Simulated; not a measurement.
Correlation energies from several functionals, in hartree. Species: N4+ [He] 2s1; Xe [Xe]. Method: non-relativistic Kohn-Sham, exchange-only PBE, spin-polarised, spherical densities, point nucleus; computed with a radial shooting solver on a logarithmic mesh with Libxc functionals. Every spin shell is full or empty, so the densities are truly spherical. Functionals are evaluated on that one density, not self-consistently.

| functional | N4+ | Xe |
|---|---|---|
| PW92 | -0.21461 | -5.1759 |
| VWN5 | -0.21564 | -5.1978 |
| PZ | -0.21381 | -5.1765 |
| Wigner | -0.11385 | -2.8805 |
| Chachiyo | -0.21098 | -5.1086 |
| PBEsol | -0.073701 | -3.2926 |
| LYP | -0.074518 | -2.7444 |
| P86 | -0.065680 | -3.3055 |
| PW91 | -0.069467 | -3.1443 |
| AM05 | -0.18783 | -4.8262 |
| revTPSS | -0.057645 | -2.9513 |
| SCAN | -0.055974 | -2.9046 |
| r2SCAN | -0.056074 | -2.9232 |

Of two timed runs behind this, the shorter needed 0.12 s of wall time and the longer 0.32 s, on one thread (processor not recorded).
